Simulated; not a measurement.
Pulling on the Ge1–O2 bond in GeO (multiplicity 1 held). Energies count from the point at 1.632 Å.


Restricted levels (R-, RO-) in cc, def2 and unpolarised 6-31G sets keep to the state of the molecule at rest. U- levels take the lowest unrestricted solution at each point, which mixes spins at long bonds. Active spaces are followed from rest. Curves can end on different states.

Frozen-core correlation. Filled d and f shells under p-block atoms count as core.

The values were computed with an electronic-structure code (Gaussian orbitals).

```tsv
level	energy at R = 6.530 Å (eV)
R-HF/cc-pVDZ	7.832
U-HF/cc-pVDZ	2.699
U-MP2/cc-pVDZ	6.533
R-SCS-MP2/cc-pVDZ	10.402
U-SCS-MP2/cc-pVDZ	?
R-CCSDT(Q)/cc-pVDZ	?
SC-NEVPT2 on CASSCF(10,8)/cc-pVDZ	6.003
FIC-MRCISD on CASSCF(10,8)/cc-pVDZ	5.979
FIC-MRCISD+Q on CASSCF(10,8)/cc-pVDZ	5.928
```

What belongs in the gaps?


- U-SCS-MP2/cc-pVDZ, energy at R = 6.530 Å (eV): 6.276
- R-CCSDT(Q)/cc-pVDZ, energy at R = 6.530 Å (eV): 9.207

At this distance R-CCSDT(Q) ends far above the multireference levels (5.928 to 6.003 eV), as do R-HF and R-SCS-MP2: this is a failure of methods built on one closed-shell determinant once the bond is broken, not the bond's true energy.

Doubts at one or more of the structures used: a restricted determinant that unrestricted orbitals would lower (R-HF/cc-pVDZ, R-SCS-MP2/cc-pVDZ, R-CCSDT(Q)/cc-pVDZ); a spin-contaminated determinant (U-HF/cc-pVDZ, U-MP2/cc-pVDZ, U-SCS-MP2/cc-pVDZ).

The program is a quantum-chemistry and plane-wave code.
